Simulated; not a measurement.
Reaction (substitution at a C–Al bond): `C[SiH2][CH2][AlH2]` + H–F → `C[SiH2]CF` + `[AlH3]`

Isolated molecules relaxed with PBE0-D4/def2-TZVP; ΔE leaves out vibrations. CCSD(T)/CBS adds triple-zeta CCSD(T) − MP2 to the extrapolated MP2 energy (def2 sets, frozen cores). This one scheme is used for every species. Functionals use def2-TZVPP. Each species was taken in one conformer, which may not be the lowest.

CCSD(T)/CBS gives +134.0 kJ/mol.

Problem. Another level gave +97.0 kJ/mol. Which?
A. PBE-D4/def2-TZVPP
B. ωB97X-V/def2-TZVPP
C. PBE0-D4/def2-TZVPP
D. HF/def2-TZVPP

Solution. D. HF/def2-TZVPP 97.0, ωB97X-V 113.7, PBE-D4 122.2, PBE0-D4 127.5 kJ/mol.

Largest T1 diagnostic among the species: 0.011.

In def2-TZVPP, CCSD(T) changes the Hartree–Fock value by +31.8 kJ/mol (the triples alone add +3.5 kJ/mol) and MP2 changes it by +46.1 kJ/mol. The D4 term adds +9.1 kJ/mol with B3LYP and +5.1 kJ/mol with PBE0; it sums over pairs of atoms, weighted by their polarisabilities, and B3LYP, whose exchange is more repulsive, gets the larger term. From PBE to PBE0 (25 % exact exchange), in def2-TZVPP and without D4, ΔE moves by +5.8 kJ/mol.

B3LYP here is the variant with VWN-RPA as its local correlation; programs differ in this.

CCSD(T)/CBS has its own doubt, a few kJ/mol and more with outer-core shells, so smaller differences from it don't rank the levels.

Wall times of runs on species here (2 to 13 atoms): PBE-D4/def2-TZVPP single point (4 runs), 0.2 to 3.5 s each; CCSD(T)/def2-TZVPP single point (4 runs), 0.25 s to 8.8 min each. They ran on 2 to 4 threads of Arm Neoverse V1 or Intel Xeon Platinum 8488C (where recorded). Some hosts were shared with other jobs. The program was a development build.
